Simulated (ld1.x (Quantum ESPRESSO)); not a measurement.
**PBEsol PAW dataset for zinc (Zn), scalar-relativistic all-electron reference.**

* Element: Zn (Z = 30)
* Generator: ld1.x (Quantum ESPRESSO) 7.5
* Type: PAW
* Functional: PBEsol
* Relativity: scalar-relativistic
* Frozen core: [Ne]
* Valence charge: 20
* Reference configuration: 3s2 3p6 3d10 4s1 4p0 (charge +1)
* Partial waves: 3s (bound): rcut 0.30, rcutus 0.35 bohr; 4s (bound): rcut 0.30, rcutus 0.35 bohr; 3p (bound): rcut 1.15, rcutus 1.60 bohr; 4p (bound, empty): rcut 1.15, rcutus 1.60 bohr; 3d (bound): rcut 0.95, rcutus 1.15 bohr; 3d channel at -0.55 Ry: rcut 0.95, rcutus 1.15 bohr
* Local potential: all-electron potential smoothed inside 1.00 bohr (lloc = -1)
* Core correction: a·sin(br)/r model core, default radius (ld1.x builds one for every PAW set, though the input has nlcc=.false.)
* Augmentation charge: BESSEL, radius 0.35 bohr

All-electron outer shells of the reference configuration (PBEsol, scalar-relativistic, ld1.x):

```json
{"shell": "2p", "level (eV)": "-1012.99", "outermost node (bohr)": "–", "outermost maximum (bohr)": "0.15"}
{"shell": "3s", "level (eV)": "-138.59", "outermost node (bohr)": "0.28", "outermost maximum (bohr)": "0.59"}
{"shell": "3p", "level (eV)": "-92.94", "outermost node (bohr)": "0.25", "outermost maximum (bohr)": "0.59"}
{"shell": "3d", "level (eV)": "-19.79", "outermost node (bohr)": "–", "outermost maximum (bohr)": "0.57"}
{"shell": "4s", "level (eV)": "-13.99", "outermost node (bohr)": "0.84", "outermost maximum (bohr)": "1.99"}
{"shell": "4p", "level (eV)": "-7.71", "outermost node (bohr)": "0.92", "outermost maximum (bohr)": "2.52"}
```

(1) Does the generator finish with these settings?

Results:

(1) No. ld1.x (Quantum ESPRESSO) 7.5 stopped with "new_paw_hamiltonian: negative rho": the pseudo-density turned negative during the self-consistent test, most likely because a state had been found with a wrong node count and its wave set to zero before. Before that it printed "Warning: n=1, l=0 expected 0 nodes, found 1".

The run behind this lasted 1.1 s of wall time on one thread (processor not recorded).
